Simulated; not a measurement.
A geometry optimisation was started from the structure below. Ge2F4, start arrangement: direct bond, ends eclipsed.

```xyz
6

Ge     0.0000     0.0000    -1.2000
Ge     0.0000     0.0000     1.2000
F      1.5329     0.0000    -2.0850
F     -1.5329     0.0000    -2.0850
F      1.5329     0.0000     2.0850
F     -1.5329     0.0000     2.0850
```
Charge 0, spin multiplicity 1.

Describe the outcome of relaxing it with PBE-D3(BJ)/def2-TZVP, restricted.

After 11 energy evaluations the energy has fallen by 65.1 kcal/mol and it ends as separated F2Ge + F2Ge (closest contact Ge1···Ge2 4.5 Å). Against the start: No longer counted as bonds: Ge1–Ge2 (2.40 → 4.50 Å). The end point (D2h): probably a shallow saddle point (23i cm⁻¹, 16i cm⁻¹; the symmetry of the start was kept).

Final geometry:
```xyz
6

Ge     0.0000     0.0000    -2.2513
Ge     0.0000     0.0000     2.2513
F      1.3372     0.0000    -3.4112
F     -1.3372     0.0000    -3.4112
F      1.3372     0.0000     3.4112
F     -1.3372     0.0000     3.4112
```

Another start of this set ends 20.5 kcal/mol lower at this level (three-dimensional, 6 bonds (2 F with 1 neighbour, 2 F with 2 neighbours, 2 Ge with 3 neighbours); C2v). Distances between the pieces and their soft modes are only loosely converged. Bonds are judged by distance (1.2 times the sum of covalent radii, 1.32 for bridging hydrogen, 1.5 where pieces are held stiffly; atoms across a flat four-ring of two O, N, S or halogen bridges, and doubly bridged s-block atoms, are not joined).
